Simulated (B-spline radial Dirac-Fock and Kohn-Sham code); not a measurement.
## Internal conversion coefficients of Es at 67.6 keV

Z = 99 (einsteinium), transition energy 67.6 keV. Model: a Dirac-Hartree-Slater potential of the neutral atom with a Latter tail (no hole, which puts coefficients of high multipoles low close above an edge), finite nucleus with surface currents. Program: a radial B-spline solver. The K shell is not open to conversion at this energy. Subshells that would emit electrons below 1 keV are left out.

```tsv
subshell	electron energy (keV)	E1	E3	E4	M1	M5
L1	40.78	0.105	75.1	925	19.8	251000
L2	41.59	0.110	2170	33500	2.71	29600
L3	47.19	0.0998	1320	20700	0.0855	6.00e+06
M1	60.65	0.0260	31.5	531	4.84	230000
M2	61.03	0.0237	743	15500	0.741	26800
M3	62.35	0.0233	430	7860	0.0235	3.44e+06
M4	62.97	0.00332	32.7	5760	0.00234	79000
M5	63.23	0.00364	53.9	5640	0.00118	1.16e+06
total		0.424	5370	105000	30.4	1.34e+07
```

Question: For a pure E1 transition, what fraction of decays emits a photon?

Answer: 1/(1 + α) = 0.702 with the total α = 0.424; the total includes the outer subshells that are not listed.

Values without a named source are computed, but for edge energies of neutral atoms, which are taken from tables.
